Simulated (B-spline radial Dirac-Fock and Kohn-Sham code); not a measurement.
Form factor and incoherent scattering function of Th⁶⁸⁺

System: the Th⁶⁸⁺ ion, configuration 1s2 2s2 2p6 3s2 3p6 3d4.

These are calculated numbers from a B-spline atomic structure program; the model is Dirac-Fock densities. f₀ is the Fourier transform of the spherical electron density, S the Waller-Hartree incoherent function, and s = sin θ/λ.

```
s (Å⁻¹)      f₀       S
      0  22.000   0.000
   0.05  21.994   0.006
    0.1  21.977   0.022
   0.15  21.949   0.049
    0.2  21.909   0.088
   0.25  21.858   0.137
    0.3  21.796   0.196
   0.35  21.723   0.266
    0.4  21.639   0.347
   0.45  21.544   0.437
    0.5  21.439   0.536
    0.6  21.199   0.764
    0.7  20.921   1.025
    0.8  20.606   1.319
    0.9  20.258   1.641
      1  19.878   1.988
    1.1  19.472   2.357
    1.2  19.041   2.743
    1.4  18.118   3.557
    1.6  17.138   4.403
    1.8  16.125   5.259
      2  15.106   6.106
    2.5  12.661   8.099
      3  10.546   9.833
    3.5   8.867  11.291
      4   7.617  12.503
      5   6.075  14.367
      6   5.197  15.750
```

f₀ starts at the number of electrons, 22, and has fallen to half at s ≈ 2.89 Å⁻¹. The sum of ⟨r²⟩ over the electrons is 0.3100 bohr².
